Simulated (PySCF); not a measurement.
Isomers of C10H12O, one GFN2-xTB conformer each. Single-point energies are computed at PBE0/pcSseg-1 (PySCF, gas phase, no added dispersion term), electronic only.

Question: Rank them by PBE0/pcSseg-1 energy, lowest first (kcal/mol).
A. `[CH3:1][c:2]1[cH:3][c:4]([CH3:5])[c:6]([CH:7]=[O:8])[c:9]([CH3:10])[cH:11]1` with C4–C6–C7–O8 180° (mesitaldehyde)
B. `[CH:1]#[C:2][C@@H:3]1[CH2:4][CH2:5][C@H:6]([C:7]([CH3:8])=[O:9])[C:10]1=[CH2:11]` with C5–C6–C7–C8 -176°, C2–C3–C4–C5 -143°, C3–C4–C5–C6 37°, C4–C5–C6–C7 82°, C5–C6–C10–C11 -155°
C. `[CH3:1][O:2][c:3]1[cH:4][cH:5][cH:6][c:7]2[c:8]1[CH2:9][CH2:10][CH2:11]2` with C1–O2–C3–C4 1°, C7–C8–C9–C10 -16°, C8–C9–C10–C11 25°, C9–C10–C11–C7 -25°, C6–C7–C11–C10 -164°
D. `[OH:1][C@@H:2]1[CH2:3][CH2:4][c:5]2[cH:6][cH:7][cH:8][cH:9][c:10]2[CH2:11]1` with H–O1–C2–C3 67°, O1–C2–C3–C4 -61°, C2–C3–C4–C5 -48°, C3–C4–C5–C6 -163°, C9–C10–C11–C2 -163° (1,2,3,4-tetrahydro-2-naphthol)
E. `[CH2:1]=[C:2]([CH3:3])[c:4]1[cH:5][cH:6][c:7]([O:8][CH3:9])[cH:10][cH:11]1` with C1–C2–C4–C5 34°, C6–C7–O8–C9 1°
F. `[CH3:1][C@H:2]([OH:3])[C:4]1=[CH:5]/[CH:6]=[CH:7]\[CH:8]=[CH:9]/[CH:10]=[CH:11]\1` with C1–C2–O3–H -57°, C1–C2–C4–C5 97°, C4–C5–C6–C7 -61°, C6–C7–C8–C9 58°, C8–C9–C10–C11 -59°, C2–C4–C11–C10 -121°
G. `[CH2:1]=[CH:2][c:3]1[cH:4][cH:5][c:6]([CH2:7][OH:8])[cH:9][c:10]1[CH3:11]` with C1–C2–C3–C4 31°, C5–C6–C7–O8 156°, C6–C7–O8–H -179°
H. `[CH3:1][CH:2]([CH3:3])[O:4][CH:5]1[c:6]2[cH:7][cH:8][cH:9][cH:10][c:11]21` with C1–C2–O4–C5 86°, C2–O4–C5–C6 -40°

Answer: D (0.0), A (5.5), C (9.0), G (26.0), E (28.3), F (63.8), B (67.6), H (72.1).

As drawn, the lowest has an O–H bond, which the highest lacks; the highest has a three-membered ring, which the lowest lacks. Neighbours under 2.5 kcal/mol apart (C=Cc1ccc(CO)cc1C and C=C(C)c1ccc(OC)cc1) can change places with a better method, another conformer or zero-point energy. GFN2-xTB itself gives, in the same order: 0.8, 13.7, 0.0, 33.0, 26.9, 69.7, 62.1, 65.6. GFN2-xTB puts COc1cccc2c1CCC2 lowest instead; measured from each level's own lowest isomer, the values differ by up to 9.0 kcal/mol (COc1cccc2c1CCC2: 0.0 against 9.0).

Q: Which frontier levels, dipoles and rotational constants go with these structures?

A: 
| SMILES | HOMO (eV, PBE0/pcSseg-1) | LUMO (eV) | dipole (D) | A, B, C (MHz) |
| --- | --- | --- | --- | --- |
| O[C@@H]1CCc2ccccc2C1 | -7.01 | -0.33 | 1.42 | 2288, 878.2, 719.6 |
| Cc1cc(C)c(C=O)c(C)c1 | -7.09 | -1.67 | 3.57 | 1697, 929.5, 607.2 |
| COc1cccc2c1CCC2 | -6.27 | 0.15 | 0.93 | 1844, 974.9, 650.8 |
| C=Cc1ccc(CO)cc1C | -6.36 | -0.80 | 1.52 | 2366, 670.3, 530.7 |
| C=C(C)c1ccc(OC)cc1 | -6.08 | -0.48 | 1.25 | 3291, 573.0, 502.1 |
| C[C@H](O)C1=C/C=C\C=C/C=C\1 | -6.39 | -0.97 | 1.43 | 2009, 777.1, 688.1 |
| C#C[C@@H]1CC[C@H](C(C)=O)C1=C | -6.96 | -0.87 | 2.52 | 1455, 959.9, 876.4 |
| CC(C)OC1c2ccccc21 | -7.23 | -0.70 | 1.68 | 2250, 728.6, 690.6 |

Run times: 8 timed runs behind this (PBE0/pcSseg-1 NMR shielding; inputs of 23 atoms) took 49 s to 2.4 min of wall time each (median 78 s), on one thread of Arm Neoverse N1 or Arm Neoverse V2 (where recorded). Some hosts were shared with other jobs.
